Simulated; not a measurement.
Geometry optimisation of fac-Mo(C2H4)3(CO)3 (C₉H₁₂MoO₃).

```yaml
crystal:
  periodic: [false, false, false]
  atoms:
    - {symbol: Mo, position_ang: [-0.291806, -0.302138, -0.297201]}
    - {symbol: C, position_ang: [0.268164, -0.415229, 2.049829]}
    - {symbol: C, position_ang: [-1.119421, -0.491409, 2.020788]}
    - {symbol: H, position_ang: [0.867376, -1.330245, 2.174443]}
    - {symbol: H, position_ang: [0.770316, 0.530880, 2.302057]}
    - {symbol: H, position_ang: [-1.743906, 0.390774, 2.228408]}
    - {symbol: H, position_ang: [-1.634494, -1.461130, 2.100361]}
    - {symbol: C, position_ang: [-0.252471, -0.429938, -2.278835]}
    - {symbol: O, position_ang: [-0.255532, -0.544475, -3.439991]}
    - {symbol: C, position_ang: [2.044902, 0.295959, -0.421000]}
    - {symbol: C, position_ang: [2.039871, -1.093104, -0.471698]}
    - {symbol: H, position_ang: [2.159341, 0.880524, -1.346791]}
    - {symbol: H, position_ang: [2.287863, 0.819756, 0.515754]}
    - {symbol: H, position_ang: [2.257723, -1.697600, 0.421858]}
    - {symbol: H, position_ang: [2.128551, -1.624407, -1.431820]}
    - {symbol: C, position_ang: [-2.273793, -0.298022, -0.425808]}
    - {symbol: O, position_ang: [-3.434684, -0.321905, -0.540553]}
    - {symbol: C, position_ang: [-0.454017, 2.042055, 0.261490]}
    - {symbol: C, position_ang: [-0.506791, 2.012638, -1.127160]}
    - {symbol: H, position_ang: [-1.380724, 2.150341, 0.845712]}
    - {symbol: H, position_ang: [0.479338, 2.309601, 0.779295]}
    - {symbol: H, position_ang: [0.381988, 2.235398, -1.736891]}
    - {symbol: H, position_ang: [-1.469117, 2.075903, -1.658095]}
    - {symbol: C, position_ang: [-0.386837, -2.285658, -0.259790]}
    - {symbol: O, position_ang: [-0.481839, -3.448568, -0.264383]}
basis:
  gaussian: {orbitals: def2-SVP}
magnetization: {spin_polarized: true, initial_magnetization: 2}
hamiltonian: {xc: pbe, dispersion: d4}
scf: {lower_state_search: "off"}
output: {orbitals: {seedname: orbitals}}
relax: {f_tol: 0.03, max_steps: 70}
```

```sh
$ dft run in.yaml --threads 4 --pin off --events-out ev --progress --plain --max-ram 9574MiB
```

It prints (some lines left out):

```
Functional definition: PBE
  name "PBE"
  cite "Perdew, Burke & Ernzerhof, Phys. Rev. Lett. 77, 3865 (1996) doi:10.1103/PhysRevLett.77.3865"
  parent pbe
  parameter kappa = 0.804
  parameter beta = 0.06672455060314922
  exchange = pbe_x(kappa = kappa, mu = beta*pi^2/3)
  correlation = pbe_c(beta = beta)
these checks for a lower state are left out or cut short: stability, starts, cluster_reference, orbital_swaps, neighbouring_geometries, increment
mean field -17493.92370793 eV, -642.8898384589 hartree, gradient 5.7e-6 eV, S^2 2.003239; 0 other end points of the search recorded, 0 dependent functions left out
the calculation of the forces begins
relax step   1: F+E_penalty+E_count = -17494.85103236 eV  Δ(F+E_penalty+E_count) = +0.000e0 eV  max|allowed force component| = 9.640e-1 eV/Å  Δτ_max = 0.0000 Å  (62 SCF iters, accepted)
these checks for a lower state are left out or cut short: stability, starts, cluster_reference, orbital_swaps, neighbouring_geometries, increment
mean field -17494.15409557 eV, -642.8983050486 hartree, gradient 1.4e-6 eV, S^2 2.003569; 0 other end points of the search recorded, 0 dependent functions left out
the calculation of the forces begins
relax step   2: F+E_penalty+E_count = -17495.07535261 eV  Δ(F+E_penalty+E_count) = -2.243e-1 eV  max|allowed force component| = 5.166e-1 eV/Å  Δτ_max = 0.1941 Å  (36 SCF iters, accepted)
these checks for a lower state are left out or cut short: stability, starts, cluster_reference, orbital_swaps, neighbouring_geometries, increment
mean field -17494.23062381 eV, -642.9011174097 hartree, gradient 1.4e-6 eV, S^2 2.003381; 0 other end points of the search recorded, 0 dependent functions left out
the calculation of the forces begins
relax step   3: F+E_penalty+E_count = -17495.14970507 eV  Δ(F+E_penalty+E_count) = -7.435e-2 eV  max|allowed force component| = 3.182e-1 eV/Å  Δτ_max = 0.1015 Å  (28 SCF iters, accepted)
these checks for a lower state are left out or cut short: stability, starts, cluster_reference, orbital_swaps, neighbouring_geometries, increment
mean field -17494.25970919 eV, -642.9021862778 hartree, gradient 2.6e-6 eV, S^2 2.003238; 0 other end points of the search recorded, 0 dependent functions left out
the calculation of the forces begins
relax step   4: F+E_penalty+E_count = -17495.18125010 eV  Δ(F+E_penalty+E_count) = -3.155e-2 eV  max|allowed force component| = 2.068e-1 eV/Å  Δτ_max = 0.0610 Å  (29 SCF iters, accepted)
these checks for a lower state are left out or cut short: stability, starts, cluster_reference, orbital_swaps, neighbouring_geometries, increment
mean field -17494.28377992 eV, -642.9030708604 hartree, gradient 2.9e-6 eV, S^2 2.002906; 0 other end points of the search recorded, 0 dependent functions left out
the calculation of the forces begins
relax step   5: F+E_penalty+E_count = -17495.20943138 eV  Δ(F+E_penalty+E_count) = -2.818e-2 eV  max|allowed force component| = 2.653e-1 eV/Å  Δτ_max = 0.1313 Å  (30 SCF iters, accepted)
these checks for a lower state are left out or cut short: stability, starts, cluster_reference, orbital_swaps, neighbouring_geometries, increment
mean field -17494.29612662 eV, -642.9035245934 hartree, gradient 2.2e-6 eV, S^2 2.002770; 0 other end points of the search recorded, 0 dependent functions left out
the calculation of the forces begins
relax step   6: F+E_penalty+E_count = -17495.22161354 eV  Δ(F+E_penalty+E_count) = -1.218e-2 eV  max|allowed force component| = 1.814e-1 eV/Å  Δτ_max = 0.0280 Å  (26 SCF iters, accepted)
these checks for a lower state are left out or cut short: stability, starts, cluster_reference, orbital_swaps, neighbouring_geometries, increment
mean field -17494.30403592 eV, -642.9038152550 hartree, gradient 2.8e-6 eV, S^2 2.002590; 0 other end points of the search recorded, 0 dependent functions left out
the calculation of the forces begins
relax step   7: F+E_penalty+E_count = -17495.23028101 eV  Δ(F+E_penalty+E_count) = -8.667e-3 eV  max|allowed force component| = 7.979e-2 eV/Å  Δτ_max = 0.0576 Å  (27 SCF iters, accepted)
these checks for a lower state are left out or cut short: stability, starts, cluster_reference, orbital_swaps, neighbouring_geometries, increment
mean field -17494.30503675 eV, -642.9038520345 hartree, gradient 2.6e-6 eV, S^2 2.002587; 0 other end points of the search recorded, 0 dependent functions left out
the calculation of the forces begins
relax step   8: F+E_penalty+E_count = -17495.23113225 eV  Δ(F+E_penalty+E_count) = -8.512e-4 eV  max|allowed force component| = 3.235e-2 eV/Å  Δτ_max = 0.0199 Å  (25 SCF iters, accepted)
these checks for a lower state are left out or cut short: stability, starts, cluster_reference, orbital_swaps, neighbouring_geometries, increment
mean field -17494.30498144 eV, -642.9038500019 hartree, gradient 2.1e-6 eV, S^2 2.002583; 0 other end points of the search recorded, 0 dependent functions left out
the calculation of the forces begins
relax step   9: F+E_penalty+E_count = -17495.23152204 eV  Δ(F+E_penalty+E_count) = -3.898e-4 eV  max|allowed force component| = 2.811e-2 eV/Å  Δτ_max = 0.0101 Å  (27 SCF iters, accepted)
Total energy: -17495.23160164 eV, -642.9379026664 hartree
Atom 0 at    -0.244680    -0.253881    -0.251838 Å, force     0.014216     0.028113     0.000818 eV/Å
Atom 1 at     0.211359    -0.681223     2.020997 Å, force    -0.003909    -0.005233    -0.004501 eV/Å
Atom 2 at    -1.186386    -0.492065     2.083691 Å, force     0.006743    -0.021806     0.007734 eV/Å
Atom 3 at     0.652768    -1.669215     2.223588 Å, force    -0.001175    -0.004238     0.007253 eV/Å
Atom 4 at     0.883931     0.168883     2.236452 Å, force     0.005159     0.010293    -0.002188 eV/Å
Atom 5 at    -1.617010     0.481029     2.361983 Å, force    -0.004289     0.014102    -0.003571 eV/Å
Atom 6 at    -1.854271    -1.361609     2.180731 Å, force    -0.001863    -0.005611     0.001118 eV/Å
Atom 7 at    -0.129223    -0.246271    -2.264081 Å, force    -0.013675    -0.004573    -0.009673 eV/Å
Atom 8 at    -0.050707    -0.276411    -3.428876 Å, force     0.008245     0.001320     0.006229 eV/Å
Atom 9 at     2.017182     0.237978    -0.689513 Å, force    -0.000625    -0.015260     0.002830 eV/Å
Atom 10 at     2.102505    -1.154659    -0.474211 Å, force     0.004220     0.012929    -0.007775 eV/Å
Atom 11 at     2.214163     0.664359    -1.685186 Å, force     0.001329    -0.000792    -0.006627 eV/Å
Atom 12 at     2.219346     0.929716     0.148413 Å, force    -0.002682     0.005609     0.010585 eV/Å
Atom 13 at     2.385764    -1.562296     0.507349 Å, force     0.002562    -0.002630     0.012462 eV/Å
Atom 14 at     2.214544    -1.836595    -1.330854 Å, force    -0.004088    -0.004665    -0.007582 eV/Å
Atom 15 at    -2.259627    -0.170790    -0.243172 Å, force    -0.012205    -0.009755    -0.000724 eV/Å
Atom 16 at    -3.425553    -0.113385    -0.273967 Å, force     0.008109     0.006237    -0.000202 eV/Å
Atom 17 at    -0.717104     2.008174     0.205239 Å, force     0.000614    -0.001765    -0.010332 eV/Å
Atom 18 at    -0.506365     2.071381    -1.189318 Å, force    -0.014716     0.001673     0.008709 eV/Å
Atom 19 at    -1.715335     2.194780     0.630322 Å, force    -0.005524     0.003262    -0.000813 eV/Å
Atom 20 at     0.118442     2.237628     0.891223 Å, force     0.010260    -0.002799     0.005924 eV/Å
Atom 21 at     0.468638     2.366049    -1.604475 Å, force     0.013071     0.001537    -0.003604 eV/Å
Atom 22 at    -1.366479     2.156242    -1.870848 Å, force    -0.006939    -0.000810    -0.003345 eV/Å
Atom 23 at    -0.202749    -2.266344    -0.130775 Å, force    -0.003987    -0.011603    -0.007834 eV/Å
Atom 24 at    -0.213151    -3.431473    -0.052896 Å, force     0.001151     0.006464     0.005109 eV/Å
Dipole moment:     0.343096     0.356295     0.347482 e Å
Checks for a lower state left out: stability, starts, cluster_reference, orbital_swaps, neighbouring_geometries, increment
```

Hardware: 4 threads of Intel Xeon on a shared host. Wall time 5 min.

In the def2 sets Mo takes a core potential; there is no spin–orbit coupling. The name describes the singlet; other states may take another shape. At PBE-D4/def2-SVP a singlet of charge 0 lies 2.78 eV below the triplet, each at its own geometry.
